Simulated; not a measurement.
N2O (SMILES N#[N+][O-]), singlet, at a GFN2-xTB geometry; MP2/6-31G**.

Starting point, a job that works:

Here is a job for the program.
Input:
```yaml
crystal:
  periodic: [false, false, false]
  atoms:
    - {symbol: N, position_ang: [-0.00000000, -0.00000000, -1.17224503]}
    - {symbol: N, position_ang: [-0.00000000, -0.00000000, -0.06654726]}
    - {symbol: O, position_ang: [0.00000000, 0.00000000, 1.08394325]}
basis:
  gaussian:
    orbitals: 6-31G__.json
magnetization: {spin_polarized: false}
correlation: {method: mp2}
```
The basis file holds 6-31G** in the JSON format of the Basis Set Exchange.

It converges to -184.19185 Eh.

Edit:
```diff
 correlation: {method: mp2}
+total_charge: 0.5
```

### Question
Predict the outcome of the edited job.

### Answer
The charge isn't a whole number. The program stops before any SCF cycle: `Error: invalid value for 'total_charge': a molecule in open space takes a whole number`.

Edit:
```diff
 magnetization: {spin_polarized: false}
-correlation: {method: mp2}
+correlation: {method: mp2, frozen_orbitals: {"N": 0}}
```

### Question
What happens when this is run?

### Answer
frozen_orbitals names only one element. The program stops before any SCF cycle: `Error: "frozen_orbitals" has no count for O`.

Edit:
Input:
```diff
-    - {symbol: O, position_ang: [0.00000000, 0.00000000, 1.08394325]}
+    - {symbol: O, position_ang: [0.00000000, 0.00000000, 0.27859989]}
 basis:
```

### Question
What happens when this is run?

### Answer
Two atoms were placed far too close. The run ends without an error, but with the wrong result: -165.82519 Eh against -184.19185 Eh for the correct input (18.37 Eh).
